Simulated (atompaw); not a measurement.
# Pseudopotential generation for tin: PAW (atompaw), LDA (PW92), scalar-relativistic.

atompaw 4.2.0.5 input, output lines left out:

```
Sn 50
LDA-PW scalarrelativistic loggrid 1500 logderivrange -3 5 201
5 5 4 0 0 0
5 1 2
0 0 0
c
c
c
c
v
c
c
c
v
c
c
1
2.45 2.35 1.95 2.20
y
-0.25
n
y
1.75
n
custom rrkj vanderbiltortho besselshape
2 0 troulliermartins
2.45
2.45
2.45
2.45
```

All-electron outer shells of the reference configuration (LDA (PW92), scalar-relativistic, ld1.x):

```tsv
shell	level (eV)	outermost node (bohr)	outermost maximum (bohr)
4p	-89.56	0.41	0.79
4d	-25.90	0.39	0.88
5s	-10.81	0.98	2.01
5p	-3.87	1.09	2.55
```

(1) Is a potential produced?

Answers

(1) No. atompaw 4.2.0.5 stopped with "atompaw: The overlap operator has at least one negative eigenvalue!": the overlap operator built from these waves and projectors is not positive definite.

Time and hardware: the atompaw run behind this lasted 2.6 s of wall time on one thread (processor not recorded).
